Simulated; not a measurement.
All-electron atom: Es+ in [Rn] 5f11.5 7s0.5 (fractional occupations, a model configuration).

All-electron calculation, Dirac Kohn-Sham, PBE, spin-unpolarised, spherical densities, finite nucleus; open shells fill j = l - 1/2 first; Fermi nuclear charge, rms radius 5.85 fm (estimated from 0.836 A^(1/3) + 0.57 fm). Program: a radial shooting solver on a logarithmic mesh with Libxc functionals.

Energy parts (eV):
| part | energy |
|---|---|
| total | -924355.18 |
| kinetic | 1181302.27 |
| electron-nucleus | -2431630.49 |
| Hartree | 340940.28 |
| exchange-correlation | -14967.23 |

Orbitals (lengths in bohr, moments of r in powers of bohr; r(90%) holds 90 % of the orbital's charge):
| orbital | occ. | eigenvalue (eV) | <r^4> | <1/r> | r(90%) |
|---|---|---|---|---|---|
| 1s1/2 | 2 | -138590.5 | 1.315e-07 | 140.5 | 0.0228 |
| 2s1/2 | 2 | -26635.72 | 0.00001713 | 36.18 | 0.0801 |
| 2p1/2 | 2 | -25788.87 | 9.523e-06 | 36.24 | 0.0689 |
| 2p3/2 | 4 | -20239.87 | 0.00002060 | 24.82 | 0.0838 |
| 3s1/2 | 2 | -6879.137 | 0.0006080 | 13.04 | 0.195 |
| 3p1/2 | 2 | -6483.284 | 0.0005067 | 12.97 | 0.187 |
| 3p3/2 | 4 | -5180.333 | 0.0008867 | 9.941 | 0.214 |
| 3d3/2 | 4 | -4555.041 | 0.0005501 | 9.845 | 0.191 |
| 3d5/2 | 6 | -4302.717 | 0.0006422 | 9.284 | 0.198 |
| 4s1/2 | 2 | -1826.402 | 0.01189 | 5.598 | 0.407 |
| 4p1/2 | 2 | -1642.103 | 0.01185 | 5.493 | 0.407 |
| 4p3/2 | 4 | -1290.051 | 0.01947 | 4.456 | 0.461 |
| 4d3/2 | 4 | -998.1886 | 0.01956 | 4.282 | 0.463 |
| 4d5/2 | 6 | -935.3256 | 0.02231 | 4.084 | 0.478 |
| 4f5/2 | 6 | -550.7555 | 0.02106 | 3.843 | 0.473 |
| 4f7/2 | 8 | -533.4100 | 0.02241 | 3.769 | 0.480 |
| 5s1/2 | 2 | -419.4451 | 0.1963 | 2.535 | 0.816 |
| 5p1/2 | 2 | -343.6785 | 0.2274 | 2.425 | 0.848 |
| 5p3/2 | 4 | -253.4594 | 0.3792 | 2.027 | 0.963 |
| 5d3/2 | 4 | -142.3880 | 0.5938 | 1.807 | 1.08 |
| 5d5/2 | 6 | -129.0290 | 0.6914 | 1.727 | 1.12 |
| 6s1/2 | 2 | -61.8245 | 5.009 | 1.046 | 1.84 |
| 6p1/2 | 2 | -39.6688 | 8.386 | 0.9218 | 2.09 |
| 6p3/2 | 4 | -26.2800 | 18.14 | 0.7433 | 2.54 |
| 5f5/2 | 6 | -9.4265 | 7.662 | 1.173 | 1.90 |
| 7s1/2 | 0.5 | -8.7366 | 343.3 | 0.3421 | 5.33 |
| 5f7/2 | 5.5 | -7.7003 | 10.53 | 1.128 | 2.02 |

The highest occupied level is 5f7/2 at -7.700 eV. Summed over all electrons, <r^2> = 64.58 bohr^2, which gives a Langevin (diamagnetic) susceptibility term of -51.1 x 10^-6 cm^3/mol.

Time and hardware: the run behind this took 0.22 s on one thread (processor not recorded).
